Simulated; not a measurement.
Species: Sg2+. Configuration: [Rn] 5f14 6d3 7s1. All-electron calculation, scalar-relativistic Kohn-Sham, PBE, spin-polarised, spherical densities, point nucleus; open shells are filled with parallel spins first (spin-orbit coupling, left out, can overturn this in heavy ions); hard spherical wall at 7 bohr. Program: a radial shooting solver on a logarithmic mesh with Libxc functionals.

Radial electron density D(r) = 4 pi r^2 rho(r):

| r (bohr) | D(r) (e/bohr) | spin D(r) |
|---|---|---|
| 0.001862 | 91.04 | 0.00305 |
| 0.002544 | 116.1 | 0.00359 |
| 0.003448 | 139.7 | 0.00378 |
| 0.004672 | 157.1 | 0.00334 |
| 0.006332 | 162.5 | 0.00201 |
| 0.008582 | 154.2 | 0.0000140 |
| 0.01163 | 140.6 | -0.00150 |
| 0.01576 | 141.5 | -0.000326 |
| 0.02136 | 171.3 | 0.00559 |
| 0.02895 | 210.6 | 0.0169 |
| 0.03924 | 212.0 | 0.0360 |
| 0.05318 | 178.1 | 0.0690 |
| 0.07265 | 185.2 | 0.0935 |
| 0.09846 | 215.6 | 0.0387 |
| 0.1334 | 171.1 | -0.0214 |
| 0.1809 | 145.3 | 0.0972 |
| 0.2451 | 163.0 | 0.118 |
| 0.3322 | 99.90 | 0.0202 |
| 0.4502 | 62.35 | 0.249 |
| 0.6101 | 60.95 | 0.191 |
| 0.8269 | 38.66 | 0.0262 |
| 1.121 | 21.02 | 0.749 |
| 1.531 | 9.819 | 1.94 |
| 2.075 | 3.796 | 2.12 |
| 2.812 | 1.332 | 1.18 |
| 3.811 | 0.3014 | 0.297 |
| 5.165 | 0.02725 | 0.0272 |

D(r) has 5 maxima, at r = 0.00608, 0.0340, 0.0977, 0.232, 0.537 bohr, and minima at 0.0135, 0.0604, 0.168, 0.457 bohr, inside which lie 1.79, 10.63, 30.29, 63.13 electrons.

Cost: the run behind this took 0.35 s of wall time on one thread (processor not recorded).
